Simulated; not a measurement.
The protactinium ion Pa3+, 88 electrons, occupied as [Rn] 5f1 7p1 (not the ground configuration). Calculated with a radial shooting solver on a logarithmic mesh with Libxc functionals: Dirac Kohn-Sham, BLYP, spin-unpolarised, spherical densities, finite nucleus; open shells are shared between the two j in proportion to 2j + 1; Fermi nuclear charge, rms radius 5.6995 fm.

Spin-orbit splittings of the eigenvalues, e(l+1/2) - e(l-1/2), with zeta = 2 splitting/(2l+1) and mean radii in bohr:

shell  occ.  splitting (eV)  zeta (eV)  <r> j=l-1/2  <r> j=l+1/2
2p        6            3626       2417      0.04660      0.05669
3p        6           832.9      555.2       0.1406       0.1588
3d       10           170.0      68.01       0.1370       0.1424
4p        6           215.9      144.0       0.3242       0.3605
4d       10           39.84      15.94       0.3579       0.3688
4f       14           10.27      2.935       0.3596       0.3651
5p        6           50.43      33.62       0.7109       0.7897
5d       10           7.480      2.992       0.8881       0.9159
5f        1          0.8385     0.2396        1.393        1.421
6p        6           9.047      6.031        1.640        1.839
7p        1           1.860      1.240        3.679        4.022

Run time: the calculation behind this took 0.23 s on one thread (processor not recorded).
